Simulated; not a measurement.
The numbers below are computed, except where a source is named.
Sn4+, configuration [Ar] 3d10 4s2 4p(1/2: 2, 3/2: 3) 4d10 5s1 (not the ground configuration).

Code: a radial shooting solver on a logarithmic mesh with Libxc functionals. Model: Dirac Kohn-Sham, PBE, spin-unpolarised, spherical densities, finite nucleus; Fermi nuclear charge, rms radius 4.6519 fm.

Energy parts (eV):
part                       energy
total                 -167956.185
kinetic                176852.663
electron-nucleus      -405383.738
Hartree                 65024.803
exchange-correlation    -4449.913

Orbitals (lengths in bohr, moments of r in powers of bohr; <r^-3> diverges for s and p1/2; r(max) is where P^2 peaks):
orbital	occ.	eigenvalue (eV)	r(max)	<r^-3>	<r^4>	<r>	small-component weight
1s1/2	2	-29047.92	0.01877	-	3.406e-06	0.02905	3.37e-02
2s1/2	2	-4428.671	0.1062	-	0.0005912	0.1251	7.14e-03
2p1/2	2	-4140.513	0.08179	-	0.0003811	0.1058	7.16e-03
2p3/2	4	-3909.818	0.08631	4302	0.0004479	0.1112	6.84e-03
3s1/2	2	-896.8583	0.3077	-	0.02642	0.3390	2.07e-03
3p1/2	2	-779.7383	0.2940	-	0.02563	0.3298	2.01e-03
3p3/2	4	-737.5922	0.3043	801.2	0.02909	0.3410	1.92e-03
3d3/2	4	-530.5426	0.2493	125.9	0.02484	0.3124	1.80e-03
3d5/2	6	-521.8412	0.2523	117.5	0.02585	0.3159	1.78e-03
4s1/2	2	-184.0001	0.7438	-	0.8238	0.8126	5.65e-04
4p1/2	2	-144.7387	0.7687	-	1.066	0.8556	5.07e-04
4p3/2	3	-136.9702	0.7926	147.9	1.212	0.8836	4.81e-04
4d3/2	4	-74.7251	0.8679	16.92	2.676	1.034	3.50e-04
4d5/2	6	-73.5808	0.8766	15.67	2.794	1.045	3.43e-04
5s1/2	1	-48.8935	1.809	-	27.95	1.987	1.17e-04

The highest occupied level is 5s1/2 at -48.893 eV. The electron density at the nucleus is 1.911e+05 e/bohr^3. Summed over all electrons, <r^2> = 25.28 bohr^2, which gives a Langevin (diamagnetic) susceptibility term of -20 x 10^-6 cm^3/mol. The density falls to 0.001 e/bohr^3 at r = 3.17 bohr.

Cost: the calculation behind this took 0.17 s (wall time) on one thread (processor not recorded).
